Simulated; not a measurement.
Species: Ag V. Configuration: [Ar] 3d10 4s2 4p5.75 4d7 5d0.25 (fractional occupations, a model configuration).

Method: Dirac Kohn-Sham, PBE, spin-unpolarised, spherical densities, finite nucleus; open shells fill j = l - 1/2 first; Fermi nuclear charge, rms radius 4.5454 fm; computed with a radial shooting solver on a logarithmic mesh with Libxc functionals.

Energy parts (eV):
| part | energy |
|---|---|
| total | -144546.900 |
| kinetic | 151279.309 |
| electron-nucleus | -347997.156 |
| Hartree | 56181.286 |
| exchange-correlation | -4010.339 |

Orbitals (lengths in bohr, moments of r in powers of bohr; <r^-3> diverges for s and p1/2):
| orbital | occ. | eigenvalue (eV) | <r^-3> |
|---|---|---|---|
| 1s1/2 | 2 | -25375.82 | - |
| 2s1/2 | 2 | -3787.840 | - |
| 2p1/2 | 2 | -3524.400 | - |
| 2p3/2 | 4 | -3349.073 | 3495 |
| 3s1/2 | 2 | -744.2155 | - |
| 3p1/2 | 2 | -639.4278 | - |
| 3p3/2 | 4 | -608.4612 | 627.8 |
| 3d3/2 | 4 | -423.0204 | 96.47 |
| 3d5/2 | 6 | -416.7811 | 90.81 |
| 4s1/2 | 2 | -153.7330 | - |
| 4p1/2 | 2 | -120.1817 | - |
| 4p3/2 | 3.75 | -114.8188 | 108.9 |
| 4d3/2 | 4 | -62.5123 | 11.66 |
| 4d5/2 | 3 | -61.7744 | 10.92 |
| 5d3/2 | 0.25 | -23.2115 | 1.759 |
| 5d5/2 | 0 | -23.0996 | 1.666 |

The highest occupied level is 5d3/2 at -23.211 eV. Summed over all electrons, <r^2> = 25.34 bohr^2, which gives a Langevin (diamagnetic) susceptibility term of -20.1 x 10^-6 cm^3/mol. The electron density at the nucleus is 1.457e+05 e/bohr^3. The density falls to 0.001 e/bohr^3 at r = 3.24 bohr.

The run behind this needed 0.11 s of wall time on one thread (processor not recorded).
